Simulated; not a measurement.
Abstraction of H: C2H6S + Al(CH2)(CH3)(OH) → C2H5S + Al(CH3)2(OH)

Gas-phase species: C2H6S (dimethyl sulfide) `CSC`, singlet; Al(CH2)(CH3)(OH), doublet; C2H5S `[CH2]SC`, doublet; Al(CH3)2(OH), singlet. A radical takes H: the energy is the difference in strength between two C–H bonds in different surroundings.

Shapes, held fixed at every level: PBE0-D4/def2-TZVP. Flexible molecules stand in one conformer, not always the lowest. Programs: an electronic-structure code. Electronic energies: no zero-point or thermal term.

(1) Estimate ΔE of this reaction.

Results:

(1) The highest level, CCSD(T)/CBS estimate, gives ΔE = -16.4 kJ/mol; the levels span -45.8 to +10.0. They disagree on the sign: 2 of 8 are positive. The column of differences is taken from that level and isn't an error. No measured value is set beside it here. Open shells run unrestricted. The CBS estimate extrapolates MP2 from def2-TZVPP and def2-QZVPP and adds CCSD(T) − MP2 in the triple-zeta set, cores frozen.

| level | kind | ΔE (kJ/mol) | less CCSD(T)/CBS estimate |
| --- | --- | --- | --- |
| MP2/def2-SVP | perturbation theory | -8.9 | +7.5 |
| HF/def2-SVP | Hartree–Fock | +10.0 | +26.4 |
| HF/def2-TZVPP | Hartree–Fock | +7.6 | +24.0 |
| SPW92/def2-TZVPP | LDA | -45.8 | -29.4 |
| PBE0-D4/def2-TZVPP | global hybrid | -23.0 | -6.6 |
| wB97M-V/def2-TZVPP | range-separated hybrid | -20.8 | -4.4 |
| CCSD(T)/def2-SVP | coupled cluster or CI | -9.5 | +6.9 |
| CCSD(T)/CBS estimate | coupled cluster or CI | -16.4 | 0.0 |

Timing: 27 timed runs behind this (inputs of 8 to 11 atoms) took 1 s to 3.7 min of wall time each (median 12 s), on 2 to 4 threads (processor not recorded). For example: PBE0-D4/def2-TZVPP single point (4 runs), 2 to 6.5 s each; CCSD(T)/def2-TZVPP single point (4 runs), 27 s to 3.7 min each. The times give a sense of scale, and aren't a controlled comparison. The program was a development build.
